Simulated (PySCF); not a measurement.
Theory: GIAO PBE0/pcSseg-1 shieldings, GFN2-xTB structure, in PySCF 2.14 (relativity neglected, a single conformation, averaged over atoms made equivalent by symmetry, fast rotation or ring inversion, gas phase).

Shifts are taken against calculated references (same method and geometry level): ¹H and ¹³C vs TMS. Shifts are as computed. Against solution values, carbons near 30 ppm lie about +3 ppm off and those near 130 ppm about +5 ppm. Of 1211 compounds with measured shifts, 218 miss one by over three times the rms of a fit or turn the order of signals round; such compounds aren't used in these exercises. OH and NH positions are gas-phase values without hydrogen bonding to other molecules.

**Question.** Order these molecules by the shift of their most shielded carbon, lowest δ first.
A. C#Cc1cccpc1C(C)=O
B. N#Cc1ncc(C2CC2)nn1
C. FC(F)(F)C(F)(F)C(F)(F)C#P
D. CCc1[nH]ncp1

**Answer.** B (17.9 ppm, three-membered-ring carbon), D (23.0 ppm, methyl carbon), A (32.8 ppm, methyl carbon α to a carbonyl), C (112.0 ppm, fully substituted sp3 carbon bonded to 2 F).

**Question.** How many ¹³C and ¹H signals does each give (equivalence by symmetry and fast rotation, but not about amide C–N or C=N bonds)? `Cc1pcnn1C`, `FC(F)(F)C(F)(F)C(F)(F)C#P`, `CCc1[nH]ncp1`, `N#Cc1ncc(C2CC2)nn1`, `C#Cc1cccpc1C(C)=O`

**Answer.** Cc1pcnn1C: 4 C, 3 H; FC(F)(F)C(F)(F)C(F)(F)C#P: 4 C, 0 H; CCc1[nH]ncp1: 4 C, 4 H; N#Cc1ncc(C2CC2)nn1: 6 C, 4 H; C#Cc1cccpc1C(C)=O: 9 C, 5 H.

Run times: 5 timed runs behind this (PBE0/pcSseg-1 NMR shielding; inputs of 12 to 18 atoms) took 16 s to 1.7 min of wall time each (median 47 s), on one thread of Arm Neoverse V1 or Arm Neoverse V2 (where recorded). Some hosts were shared with other jobs, which can slow a run.
